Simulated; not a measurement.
Correlation energies from several functionals, in hartree. Species: Pb3+ [Xe] 4f14 5d10 6s1; Cr [Ar] 3d5 4s1. Method: non-relativistic Kohn-Sham, exchange-only LDA, spin-polarised, spherical densities, point nucleus; computed with a radial shooting solver on a logarithmic mesh with Libxc functionals. Every spin shell is full or empty, so the densities are truly spherical. Functionals are evaluated on that one density, not self-consistently.

| functional | Pb3+ | Cr |
|---|---|---|
| PW92 | -8.4069 | -1.9337 |
| VWN5 | -8.4413 | -1.9434 |
| PZ | -8.4137 | -1.9238 |
| Wigner | -4.2853 | -1.1068 |
| Chachiyo | -8.3173 | -1.8972 |
| PBE | -4.9467 | -0.98016 |
| LYP | -4.3565 | -1.0059 |
| PW91 | -5.3086 | -1.0704 |
| AM05 | -7.9300 | -1.7719 |
| OP (B88) | -4.2816 | -0.96513 |
| revTPSS | -4.9811 | -0.99888 |
| SCAN | -4.9670 | -0.99025 |
| r2SCAN | -4.9811 | -0.99920 |
| B95 | -6.1586 | -1.1509 |
| Tao-Mo | -4.8387 | -0.92077 |

Of two timed runs behind this, the shorter needed 0.17 s of wall time and the longer 0.3 s, on one thread (processor not recorded).
